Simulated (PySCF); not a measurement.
Cost against size for one kind of job: PBE0-D3(BJ)/def2-SVP geometry optimisation, gas phase in PySCF; work: geometry optimisation from a GFN2-xTB start shaken at random. Hardware: one thread, Arm Neoverse V1 (aarch64), on a shared host. Times come from a shared host and carry two figures at best. Peak memory is the resident size of the whole Python process, interpreter and libraries included.

```json
{"species (SMILES)": "[H]/N=C\\[SiH]([SiH3])[SiH3]", "atoms": "14", "electrons": "64", "basis functions": "127", "SCF cycles": "38", "gradient evaluations": "6", "wall time": "43 s", "peak memory": "0.50 GiB"}
{"species (SMILES)": "FB(F)[C@@H]1CCS1", "atoms": "12", "electrons": "62", "basis functions": "127", "SCF cycles": "79", "gradient evaluations": "13", "wall time": "?", "peak memory": "?"}
{"species (SMILES)": "CS/C(BF)=C\\F", "atoms": "12", "electrons": "62", "basis functions": "127", "SCF cycles": "76", "gradient evaluations": "11", "wall time": "65 s", "peak memory": "0.54 GiB"}
{"species (SMILES)": "[SiH3][Si@H]1CN[SiH2]1", "atoms": "14", "electrons": "64", "basis functions": "127", "SCF cycles": "88", "gradient evaluations": "14", "wall time": "?", "peak memory": "?"}
{"species (SMILES)": "C[S+](C)[AlH2-][Br]", "atoms": "13", "electrons": "84", "basis functions": "136", "SCF cycles": "102", "gradient evaluations": "18", "wall time": "2.8 min", "peak memory": "0.56 GiB"}
```

Question: Estimate the withheld figures.

Answer: `FB(F)[C@@H]1CCS1`: 87 s, 0.50 GiB; `[SiH3][Si@H]1CN[SiH2]1`: 89 s, 0.59 GiB.

Question: Which species took longest, and how many times the shortest run?

Answer: `C[S+](C)[AlH2-][Br]`, at 2.8 min: about 3.9 times the shortest (43 s).
